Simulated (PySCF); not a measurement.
PySCF input (TPSSh/def2-TZVPD):

```python
from pyscf import gto, scf, dft

mol = gto.M(
    atom='''
    C    -2.24302844    0.33675043   -0.14786613
    C    -0.96105170   -0.26758352    0.33526853
    O     0.20433167    0.52666858   -0.30556129
    C     1.63581688    0.10058843   -0.14032817
    O     1.84975342   -0.94376257    0.30964879
    H    -2.34212440    0.27322980   -1.23087181
    H    -3.05674278   -0.24166963    0.29629957
    H    -2.36691324    1.36897478    0.18465174
    H    -0.79075608   -0.18731429    1.40525334
    H    -0.77701775   -1.27676885   -0.01761900
    H     2.27063122    0.90073014   -0.52782893
    H     0.03982181    1.48103801   -0.42503009
    ''',
    basis='def2-tzvpd',
    charge=1,
    spin=0,
    verbose=4,
)

mf = dft.RKS(mol, xc='tpssh').density_fit(auxbasis='def2-universal-jkfit')
mf.grids.level = 3
mf.conv_tol = 1e-9
mf.max_cycle = 100
mf.max_memory = 1500
mf.kernel()
if not mf.converged:
    mf = mf.newton()
    mf.kernel(mf.make_rdm1())
mf.analyze()
```

Output:

```
PySCF version 2.14.0

[INPUT] verbose = 4
[INPUT] num. atoms = 12
[INPUT] num. electrons = 40
[INPUT] charge = 1
[INPUT] spin (= nelec alpha-beta = 2S) = 0
[INPUT] symmetry False subgroup None
[INPUT] Mole.unit = angstrom
[INPUT] Symbol           X                Y                Z      unit          X                Y                Z       unit  Magmom
[INPUT]  1 C     -2.243028440000   0.336750430000  -0.147866130000 AA   -4.238709441210   0.636366085030  -0.279426488799 Bohr   0.0
[INPUT]  2 C     -0.961051700000  -0.267583520000   0.335268530000 AA   -1.816124504548  -0.505659568247   0.633565699886 Bohr   0.0
[INPUT]  3 O      0.204331670000   0.526668580000  -0.305561290000 AA    0.386130894875   0.995259374614  -0.577427152369 Bohr   0.0
[INPUT]  4 C      1.635816880000   0.100588430000  -0.140328170000 AA    3.091245893141   0.190084584000  -0.265181808861 Bohr   0.0
[INPUT]  5 O      1.849753420000  -0.943762570000   0.309648790000 AA    3.495527361778  -1.783452783916   0.585151407903 Bohr   0.0
[INPUT]  6 H     -2.342124400000   0.273229800000  -1.230871810000 AA   -4.425973665661   0.516329491070  -2.326010615348 Bohr   0.0
[INPUT]  7 H     -3.056742780000  -0.241669630000   0.296299570000 AA   -5.776406687442  -0.456689413325   0.559925038126 Bohr   0.0
[INPUT]  8 H     -2.366913240000   1.368974780000   0.184651740000 AA   -4.472817784207   2.586987405637   0.348941217024 Bohr   0.0
[INPUT]  9 H     -0.790756080000  -0.187314290000   1.405253340000 AA   -1.494312422535  -0.353972707317   2.655543948230 Bohr   0.0
[INPUT] 10 H     -0.777017750000  -1.276768850000  -0.017619000000 AA   -1.468350741426  -2.412743450876  -0.033295084589 Bohr   0.0
[INPUT] 11 H      2.270631220000   0.900730140000  -0.527828930000 AA    4.290871135687   1.702133276741  -0.997452118322 Bohr   0.0
[INPUT] 12 H      0.039821810000   1.481038010000  -0.425030090000 AA    0.075252314684   2.798756218971  -0.803190464799 Bohr   0.0

nuclear repulsion = 182.827113539081
number of shells = 102
number of NR pGTOs = 343
number of NR cGTOs = 254
basis = def2-tzvpd
ecp = {}

******** <class 'pyscf.df.df_jk.DFRKS'> ********
method = DFRKS
initial guess = minao
damping factor = 0
level_shift factor = 0
DIIS = <class 'pyscf.scf.diis.CDIIS'>
diis_start_cycle = 1
diis_space = 8
diis_damp = 0
SCF conv_tol = 1e-09
SCF conv_tol_grad = None
SCF max_cycles = 100
direct_scf = False
XC library pyscf.dft.libxc version 7.1.2
    S. Lehtola, C. Steigemann, M. J. T. Oliveira, and M. A. L. Marques,  SoftwareX 7, 1–5 (2018)
XC functionals = tpssh
    V. N. Staroverov, G. E. Scuseria, J. Tao, and J. P. Perdew,  J. Chem. Phys. 119, 12129 (2003)
radial grids:
    Treutler-Ahlrichs [JCP 102, 346 (1995); DOI:10.1063/1.469408] (M4) radial grids

becke partition: Becke, JCP 88, 2547 (1988); DOI:10.1063/1.454033
pruning grids: <function nwchem_prune>
grids dens level: 3
symmetrized grids: False
atomic radii adjust function: <function treutler_atomic_radii_adjust>
small_rho_cutoff = 0
Set gradient conv threshold to 3.16228e-05
Initial guess from minao.
tot grids = 139176
******** <class 'pyscf.df.df.DF'> ********
[...]
cycle= 10 E= -268.787679734502  delta_E= -8.67e-10  |g|= 1.57e-05  |ddm|= 7.33e-05
  HOMO = -0.524130104164137  LUMO = -0.263400376716927  gap/eV = 7.09482
Extra cycle  E= -268.787679734481  delta_E= 2.17e-11  |g|= 1.97e-05  |ddm|= 3.63e-05
converged SCF energy = -268.787679734481
**** SCF Summaries ****
Total Energy =                        -268.787679734480548
Nuclear Repulsion Energy =             182.827113539081381
One-electron Energy =                 -718.055042985312298
Two-electron Energy =                  266.440249711750369
Two-electron Coulomb Energy =          302.242848531383174
DFT Exchange-Correlation Energy =      -35.802598819632784
HOMO-LUMO gap [eV] =                     7.094817260455412
**** MO energy ****
MO #1   energy= -19.3937466161639  occ= 2
MO #2   energy= -19.3085006370755  occ= 2
MO #3   energy= -10.4862657061396  occ= 2
MO #4   energy= -10.3964820941149  occ= 2
MO #5   energy= -10.3002210736412  occ= 2
MO #6   energy= -1.34074483598193  occ= 2
MO #7   energy= -1.28138599072424  occ= 2
MO #8   energy= -0.972335973524558 occ= 2
MO #9   energy= -0.871359209093821 occ= 2
MO #10  energy= -0.852050711550604 occ= 2
MO #11  energy= -0.77086066989407  occ= 2
MO #12  energy= -0.714497593574531 occ= 2
MO #13  energy= -0.694128981705223 occ= 2
MO #14  energy= -0.666966188766725 occ= 2
MO #15  energy= -0.638570859450606 occ= 2
MO #16  energy= -0.589273735207175 occ= 2
MO #17  energy= -0.579109845161138 occ= 2
MO #18  energy= -0.569174620568193 occ= 2
MO #19  energy= -0.541008604696369 occ= 2
MO #20  energy= -0.524130104164137 occ= 2
MO #21  energy= -0.263400376716927 occ= 0
MO #22  energy= -0.207197642612364 occ= 0
MO #23  energy= -0.165762021162404 occ= 0
MO #24  energy= -0.146342355977783 occ= 0
MO #25  energy= -0.123025945863923 occ= 0
MO #26  energy= -0.111692811551571 occ= 0
MO #27  energy= -0.101717520760517 occ= 0
MO #28  energy= -0.082097683149664 occ= 0
MO #29  energy= -0.0792840320021161 occ= 0
MO #30  energy= -0.0703470893993453 occ= 0
MO #31  energy= -0.0654191807956175 occ= 0
MO #32  energy= -0.0511441367741403 occ= 0
MO #33  energy= -0.0418529887022573 occ= 0
MO #34  energy= -0.0262721131264492 occ= 0
MO #35  energy= -0.0228765255955873 occ= 0
MO #36  energy= -0.00851843713639738 occ= 0
MO #37  energy= -0.00340396351436849 occ= 0
MO #38  energy= 0.000844754377611723 occ= 0
MO #39  energy= 0.0154607108534865 occ= 0
MO #40  energy= 0.0205261895565632 occ= 0
MO #41  energy= 0.0240359833005848 occ= 0
MO #42  energy= 0.0401269338128948 occ= 0
MO #43  energy= 0.0478953256660585 occ= 0
MO #44  energy= 0.063893681518908  occ= 0
MO #45  energy= 0.0661770560332297 occ= 0
MO #46  energy= 0.077089445018919  occ= 0
MO #47  energy= 0.0828468365963844 occ= 0
MO #48  energy= 0.0859099910253784 occ= 0
MO #49  energy= 0.0968532341529224 occ= 0
MO #50  energy= 0.106453749068676  occ= 0
MO #51  energy= 0.122990694654261  occ= 0
MO #52  energy= 0.129723770184405  occ= 0
MO #53  energy= 0.133209419976662  occ= 0
MO #54  energy= 0.138800151365679  occ= 0
MO #55  energy= 0.149806418300503  occ= 0
MO #56  energy= 0.153484597313676  occ= 0
MO #57  energy= 0.153866408823462  occ= 0
MO #58  energy= 0.164057529502794  occ= 0
MO #59  energy= 0.169405710357993  occ= 0
MO #60  energy= 0.171350711684277  occ= 0
MO #61  energy= 0.18012167901591   occ= 0
MO #62  energy= 0.189909688490024  occ= 0
MO #63  energy= 0.192231540930216  occ= 0
MO #64  energy= 0.202513255887847  occ= 0
MO #65  energy= 0.210103046250493  occ= 0
MO #66  energy= 0.217020313124969  occ= 0
MO #67  energy= 0.221479949174385  occ= 0
MO #68  energy= 0.244788034007525  occ= 0
MO #69  energy= 0.2493886071148    occ= 0
MO #70  energy= 0.256101859434361  occ= 0
MO #71  energy= 0.2610405824329    occ= 0
MO #72  energy= 0.270970054616718  occ= 0
MO #73  energy= 0.281676682666887  occ= 0
MO #74  energy= 0.290200922266971  occ= 0
MO #75  energy= 0.290850426387269  occ= 0
MO #76  energy= 0.299910948691217  occ= 0
MO #77  energy= 0.311748728353745  occ= 0
MO #78  energy= 0.32311660561486   occ= 0
MO #79  energy= 0.328257386025344  occ= 0
MO #80  energy= 0.333512833640261  occ= 0
MO #81  energy= 0.347474241837281  occ= 0
MO #82  energy= 0.357800192982549  occ= 0
MO #83  energy= 0.375966242988327  occ= 0
MO #84  energy= 0.381296856662918  occ= 0
MO #85  energy= 0.402287942892256  occ= 0
MO #86  energy= 0.412563230900204  occ= 0
MO #87  energy= 0.415982817490812  occ= 0
MO #88  energy= 0.437301079903167  occ= 0
MO #89  energy= 0.447839841926939  occ= 0
MO #90  energy= 0.451593997610783  occ= 0
MO #91  energy= 0.470869408030997  occ= 0
MO #92  energy= 0.480855276087421  occ= 0
MO #93  energy= 0.491188537374569  occ= 0
MO #94  energy= 0.496938086875402  occ= 0
MO #95  energy= 0.512547600214097  occ= 0
MO #96  energy= 0.528956994017608  occ= 0
MO #97  energy= 0.53435385985739   occ= 0
MO #98  energy= 0.537644156517685  occ= 0
MO #99  energy= 0.54711318561534   occ= 0
MO #100 energy= 0.56027394550594   occ= 0
MO #101 energy= 0.565396235050787  occ= 0
MO #102 energy= 0.579487119139391  occ= 0
MO #103 energy= 0.583794727206486  occ= 0
MO #104 energy= 0.599157404383865  occ= 0
MO #105 energy= 0.619708920780393  occ= 0
MO #106 energy= 0.640370418817206  occ= 0
MO #107 energy= 0.663714749620387  occ= 0
[...]
```
